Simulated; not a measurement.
A set of 12 reactions (isomerisation), with CCSD(T)/CBS values in kJ/mol:

```csv
reaction,ΔE
`C=C(Cl)CF` → `C/C(Cl)=C/F`,-2.0
`F[Si]1(Cl)CO1` → `F[Si@H]1O[C@@H]1Cl`,150.4
`C/C=C/N` → `CC(C)=N`,-29.7
`C=C(O)BCl` → `ClBC1CO1`,82.8
`CC(=S)O[SiH2]O` → `O=COC[SiH2]S`,161.1
`O=CCC1CO1` → `CC(=O)/C=C\O`,-140.2
`CC[SiH2][SeH]` → `[SiH3]CC[SeH]`,110.2
`OCN1CO[SiH2]1` → `CC(=N)O[SiH2]O`,-223.1
`C[C](=N)[AlH2]` → `C[CH]1[NH][AlH]1`,8.1
`CCNC=S` → `C/C(S)=C/N`,23.3
`[SeH][CH]1[CH2][GeH2]1` → `[CH3][GeH2][CH]=[Se]`,-64.8
`OC1(I)C[SiH2]1` → `[SiH3][C@H]1O[C@@H]1I`,20.6
```

Isolated molecules relaxed with PBE0-D4/def2-TZVP; ΔE leaves out vibrations. CBS: MP2 limit from def2 TZ/QZ plus the TZ coupled-cluster correction, frozen cores. This one scheme is used for every species. Double bonds are as drawn, so ΔE can hold a change between cis and trans. Functionals use def2-TZVPP. B3LYP here is the variant with VWN-RPA as its local correlation; programs differ in this. def2 core potentials past Kr. For Ge, I, Se outer-core shells are correlated without core-valence functions, which leaves a few kJ/mol of doubt a bond. Scalar relativity is left out up to krypton. Each species was taken in one conformer, which may not be the lowest.

(1) Give the mean, mean absolute and largest difference (level minus CCSD(T)/CBS, kJ/mol) for: PBE-D4, r2SCAN-D4, B3LYP-D4, ωB97M-V, PBE, B3LYP, MP2/def2-TZVPP, SCS-MP2/def2-TZVPP, CCSD/def2-TZVPP, CCSD(T)/def2-TZVPP, MP2/def2-QZVPP, SCS-MP2/def2-QZVPP, HF/CBS(def2), MP2/CBS(def2). (Best estimate.)

The largest T1 diagnostic in the set is 0.017, for `CC(=O)/C=C\O` (customary mark 0.02).

CCSD(T)/CBS is a level of theory with its own doubt, and the functionals carry their triple-zeta basis error, so these figures describe this set and don't rank the functionals.

Answers

(1) Computed: 
```json
{"level": "PBE-D4", "mean": "-4.2", "mean absolute": "9.1", "largest": "-29.4"}
{"level": "r2SCAN-D4", "mean": "-2.9", "mean absolute": "6.2", "largest": "-18.2"}
{"level": "B3LYP-D4", "mean": "-2.4", "mean absolute": "6.4", "largest": "-17.0"}
{"level": "ωB97M-V", "mean": "-0.8", "mean absolute": "2.7", "largest": "-10.4"}
{"level": "PBE", "mean": "-4.3", "mean absolute": "9.7", "largest": "-31.1"}
{"level": "B3LYP", "mean": "-2.7", "mean absolute": "7.7", "largest": "-14.9"}
{"level": "MP2/def2-TZVPP", "mean": "-0.7", "mean absolute": "3.1", "largest": "-8.2"}
{"level": "SCS-MP2/def2-TZVPP", "mean": "-1.2", "mean absolute": "4.4", "largest": "-12.1"}
{"level": "CCSD/def2-TZVPP", "mean": "-0.6", "mean absolute": "4.7", "largest": "10.9"}
{"level": "CCSD(T)/def2-TZVPP", "mean": "-1.7", "mean absolute": "3.6", "largest": "-7.3"}
{"level": "MP2/def2-QZVPP", "mean": "0.4", "mean absolute": "3.9", "largest": "-11.3"}
{"level": "SCS-MP2/def2-QZVPP", "mean": "-0.1", "mean absolute": "3.1", "largest": "9.6"}
{"level": "HF/CBS(def2)", "mean": "1.7", "mean absolute": "11.8", "largest": "36.2"}
{"level": "MP2/CBS(def2)", "mean": "1.0", "mean absolute": "5.1", "largest": "-13.2"}
```

Wall-clock times of runs on species here (7 to 13 atoms): PBE-D4/def2-TZVPP single point (24 runs), 1.1 to 7 s each on 2 to 4 threads, plus one NVIDIA H100 GPU for 4 of the runs; B3LYP-D4/def2-TZVPP single point (24 runs), 1.9 to 11 s each on 2 to 4 threads, plus one NVIDIA H100 GPU for 4 of the runs; B97M-V/def2-TZVPP single point (11 runs), 2.9 to 18 s each on 2 to 4 threads; CCSD(T)/def2-QZVPP single point, 19 s on one NVIDIA H100 GPU, with 2 threads; PBE0-D4/def2-TZVP relaxation (24 runs), 11 to 60 s each on 2 to 4 threads, plus one NVIDIA H100 GPU for 5 of the runs; PBE0-D4/def2-TZVP vibrational analysis (11 runs), 68 s to 4.8 min each on 2 to 4 threads. They ran on various AMD EPYC, Arm Neoverse and Intel Xeon processors. The hosts and some GPUs were shared, so the times are rough. The program was a development build.
